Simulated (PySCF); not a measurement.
**$^{29}$Si chemical shifts**

Calculated, not measured (PySCF): shielding tensors at PBE0/pcSseg-1 (GIAO), geometry from GFN2-xTB. One computed conformer, no solvent, non-relativistic, one averaged value for each set of equivalent atoms.

Shieldings were converted by a linear fit to measured shifts: $^{29}$Si (scatter 8.9 ppm rms, 25.8 ppm with the 6 outliers that the fit left out vs TMS, solution or neat liquid). Occasional misses reach two or three times the rms, and more in compound classes unlike the fitted ones.

Q: Give the $^{29}$Si shifts of `CCO[SiH2]SC1=CCC1=O`, `C[Si@@H]1CCCN1C1CC1`.

A: 
| compound | environment | δ (ppm) |
| --- | --- | --- |
| CCO[SiH2]SC1=CCC1=O | silicon bonded to O, S, 2 H | -17.6 |
| C[Si@@H]1CCCN1C1CC1 | silicon bonded to 2 C, N, H, in a 5-membered ring | -17.0 |

Q: Order these by $^{29}$Si shift, lowest first.
A. C=C1C[C@H](C(=O)O[SiH2]C)S1
B. C=C([SiH3])/C=N/C(C)(C)C
C. CP(C)[Si](C)(C)C
D. N#CC/C=C/C[SiH3]

A: B (-73.0 ppm, silicon bonded to C, 3 H), D (-63.4 ppm, silicon bonded to C, 3 H), A (-18.9 ppm, silicon bonded to C, O, 2 H), C (-2.4 ppm, silicon bonded to 3 C, P).

Run times: 6 timed runs behind this (PBE0/pcSseg-1 NMR shielding; inputs of 16 to 24 atoms) needed 17 s to 2.8 min of wall time each (median 69 s), on one thread of various AMD EPYC, Arm Neoverse and Intel Xeon processors (where recorded). Some hosts were shared with other jobs.
